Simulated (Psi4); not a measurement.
The Psi4 input:
```
memory 2 GB

molecule {
1 1
  O    -0.34180530    0.10102109   -1.68704513
  C    -0.13121664    0.04098022   -0.58326032
  S     0.27585043   -0.09473859    0.97470948
  H    -0.89186473    0.46176743    1.40057134
}

set basis def2-svp
set freeze_core true

energy('mp2')
print_variables()
```

What does this run give for the nuclear repulsion energy, number of basis functions?


The nuclear repulsion energy comes out as 87.7584 Eh and the number of basis functions comes out as 51.
